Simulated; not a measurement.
`[CH3][GeH]([SH])[Cl]` and `[CH3][GeH]([Cl])[Cl]` differ in one atom or group.

PBE0-D4/def2-TZVP geometries, multiplicity 1. Each molecule was computed in one conformer, which needn't be the lowest.

Scalar relativity is left out up to krypton.

```tsv
property	`[CH3][GeH]([SH])[Cl]`
HOMO–LUMO gap (PBE/def2-TZVPP) / eV	5.16
LUMO energy (ωB97M-V/def2-TZVPP) / eV	1.73
HOMO energy (ωB97M-V/def2-TZVPP) / eV	-9.83
ideal-gas entropy at 298 K and 1 bar (rigid rotor, harmonic PBE0-D4/def2-TZVP) / J/(mol·K)	358
HOMO energy (PBE0/def2-TZVPP) / eV	-7.63
size of the dipole moment (ωB97M-V/def2-TZVPP) / D	2.43
```

(1) Give the same properties after the change, and the shifts. (An estimate is asked.)

## Answers

(1) The program gave:
```
                                                                                  property  `[CH3][GeH]([Cl])[Cl]`  shift
                                                       HOMO–LUMO gap (PBE/def2-TZVPP) / eV                    6.07   0.91
                                                     LUMO energy (ωB97M-V/def2-TZVPP) / eV                    1.71  -0.02
                                                     HOMO energy (ωB97M-V/def2-TZVPP) / eV                  -10.94  -1.11
ideal-gas entropy at 298 K and 1 bar (rigid rotor, harmonic PBE0-D4/def2-TZVP) / J/(mol·K)                     346    -12
                                                        HOMO energy (PBE0/def2-TZVPP) / eV                   -8.73  -1.10
                                        size of the dipole moment (ωB97M-V/def2-TZVPP) / D                    2.70   0.27
```

With PBE0 the HOMO falls by 1.10 eV and the LUMO falls by 0.06 eV, so the gap widens by about 1.04 eV. PBE moves the HOMO by -1.00 eV and ωB97M-V by -1.11 eV. The zero-point energy changes by -21.2 kJ/mol with -3 modes. Dipoles are sizes alone; their direction can turn.

Positive LUMOs are unbound, so they and the gaps depend on the basis.

Wall times of runs on species here (8 to 9 atoms): PBE0-D4/def2-TZVPP single point (2 runs), 1.1 to 4.9 s each on 2 to 4 threads; B97M-V/def2-TZVPP single point (2 runs), 2.4 to 11 s each on 2 to 4 threads; wB97M-V/def2-TZVPP single point (2 runs), 3.4 to 16 s each on 2 to 4 threads; PBE0-D4/def2-TZVP vibrational analysis (2 runs), 33 to 40 s each on 2 to 4 threads, plus one NVIDIA H100 GPU for one of the runs. They ran on AMD EPYC 7R13 or AMD EPYC 9R45. The hosts and some GPUs were shared, and the program was a development build.
